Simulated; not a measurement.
Results of a calculation; reference values are marked as such.
No2+, 100 electrons, occupied as [Rn] 5f12.5 6d1 7s0.5 (fractional occupations, a model configuration). Level of theory: scalar-relativistic Kohn-Sham, BLYP, spin-polarised, spherical densities, finite nucleus; open shells are filled with parallel spins first (spin-orbit coupling, left out, can overturn this in heavy ions); Fermi nuclear charge, rms radius 5.9 fm (estimated from 0.836 A^(1/3) + 0.57 fm) (a radial shooting solver on a logarithmic mesh with Libxc functionals).

Unscreened Slater integrals over Kohn-Sham orbitals (eV). They are taken over the spin-up orbitals.

integral     value
F0(6d,6d)   10.272
F2(6d,6d)   5.4137
F4(6d,6d)   3.5770
F0(6d,7s)   8.9594
G2(6d,7s)   3.6117
F0(6d,5f)   12.917
F2(6d,5f)   3.7444
F4(6d,5f)   1.8782
G1(6d,5f)   1.8044
G3(6d,5f)   1.3964
G5(6d,5f)   1.0632
F0(6d,6p)   12.165
F2(6d,6p)   5.5904
G1(6d,6p)   5.9929
G3(6d,6p)   3.7342
F0(7s,7s)   8.2185
F0(7s,5f)   10.370
G3(7s,5f)  0.56293
F0(7s,6p)   9.9281
G1(7s,6p)   1.1673
F0(5f,5f)   24.834
F2(5f,5f)   12.327
F4(5f,5f)   8.0654
F6(5f,5f)   5.9307
F0(5f,6p)   18.722
F2(5f,6p)   7.9243
G2(5f,6p)   4.8139
G4(5f,6p)   3.5985
F0(6p,6p)   16.260
F2(6p,6p)   8.8771

Derived for the open shells (J is the average intra-shell exchange parameter used in DFT+U). 5f: F4/F2 = 0.654, F6/F2 = 0.481, J = (286 F2 + 195 F4 + 250 F6)/6435 = 1.023 eV. 6d: Racah B = F2/49 - 5 F4/441 = 0.06993 eV, C = 35 F4/441 = 0.2839 eV, C/B = 4.06, F4/F2 = 0.661, J = (F2 + F4)/14 = 0.6422 eV.

Cost: the calculation behind this took 0.48 s on one thread (processor not recorded).
